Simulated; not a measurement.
Species: C₂HBCl, SMILES `C#C[B-]Cl` (charge -1, multiplicity 1).

Give a relaxed geometry from the program with B3LYP-D3(BJ)/def2-TZVPD.

Several could match; the one computed here: the end point of this relaxation (other conformers can exist; outside a Z-matrix the atoms follow the SMILES, hydrogens last).
Cartesian coordinates (Å) in one orientation:
```xyz
5

C     -1.305    -0.085     0.113
C     -0.085    -0.168     0.138
B      1.409    -0.422     0.295
Cl     2.345     0.812    -0.755
H     -2.364    -0.137     0.193
```
